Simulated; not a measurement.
The numbers below are computed, except where a source is named.
Be2+, 2 electrons, occupied as [He] (the NIST ground configuration). Level of theory: scalar-relativistic Kohn-Sham, SCAN, spin-polarised, spherical densities, finite nucleus; meta-GGA in the generalised Kohn-Sham scheme; Fermi nuclear charge, rms radius 2.519 fm (a radial shooting solver on a logarithmic mesh with Libxc functionals).

Normalised radial functions P(r) = r R(r), r in bohr:

r	1s
0.01259	0.1767
0.01587	0.2200
0.02002	0.2728
0.02525	0.3369
0.03184	0.4138
0.04015	0.5049
0.05063	0.6107
0.06386	0.7307
0.08053	0.8627
0.1016	1.0015
0.1281	1.1385
0.1628	1.2646
0.2053	1.3544
0.259	1.3934
0.3266	1.3642
0.4118	1.2567
0.5194	1.0735
0.655	0.8350
0.826	0.5779
1.042	0.3455
1.314	0.1720
1.657	0.0681

1s: eigenvalue -134.55 eV, 0 radial nodes, <r> = 0.415 bohr, 90 % of the charge inside 0.747 bohr.

Cost: the run behind this took 0.09 s on one thread (processor not recorded).
